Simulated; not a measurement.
Harmonic frequencies (cm⁻¹) at PBE0-D4/def2-TZVP from the program: 54, 184, 227, 388, 488, 588, 690, 693, 841, 882, 930, 1132, 2263, 2607, 2711.

(1) Which molecule is it?
A. `ClC1=C[SiH2]1`
B. `B[SiH](F)Br`
C. `FB([SiH3])Br`
D. `F[CH2][AlH2]`

Answers

(1) B.

Wall times of runs on species here: PBE0-D4/def2-TZVP vibrational analysis (4 runs), 45 s to 2.3 min each. They ran on 2 threads of various Arm Neoverse and Intel Xeon processors. Shared hosts; development build.
